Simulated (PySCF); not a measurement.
## What settings do to a single point of Bi2O2Cl2

The sound run of Bi2O2Cl2 (singlet) uses PySCF 2.14.0, RKS BP86, Bi def2-SVP with ECP60, O def2-SVP, Cl def2-SVP; non-relativistic Hamiltonian with scalar-relativistic core potentials where named; density fitting; no spin-orbit coupling, grid (50, 194), threshold 1e-8 Eh and 55 cycles, at the relaxed geometry:

```xyz
6

Bi    0.0000    0.7106    1.6164
Bi    0.0000    0.7106   -1.6164
O     1.4011    0.6975    0.0000
O    -1.4011    0.6975    0.0000
Cl    0.0000   -1.6918    2.3255
Cl    0.0000   -1.6918   -2.3255
```

There Bi1 has a Mulliken charge of 0.94 e and the dipole about the centre of mass is 5.73 D. Each run below changes one thing and starts from free metal ions and neutral atoms unless it says otherwise; with 55 cycles, smearing, a level shift and second-order steps follow where DIIS fails, and their cycles count. Energy shifts count from the sound run.

```tsv
change	outcome	cycles	energy shift (eV)	largest force component (eV/Å)	charge on Bi1 (e)	dipole about the centre of mass (D)
all coordinates × 1.12	converged	15	2.24	3.57	0.86	7.53
threshold 1e-05	converged	15	0.0000	0.01	0.94	5.73
start from the bare core Hamiltonian, limit 92 cycles	converged	15	0.0000	0.01	0.94	5.73
```

**Question.** How does the run with this change end: grid (10, 14)?

**Answer.** outcome converged, cycles 15, energy shift (eV) 57.66, largest force component (eV/Å) 5.00, charge on Bi1 (e) 0.93, dipole about the centre of mass (D) 6.22.

Unsound on purpose, so not properties of the compound: grid (10, 14).

Forces carry noise of the integration grid, about 0.01 to 0.03 eV/Å.

Cost: 6 timed runs behind this (inputs of 6 atoms) needed 5 to 90 s of wall time each (median 6.5 s), on 2 threads of Arm Neoverse V2. The hosts were shared, so the times are rough.
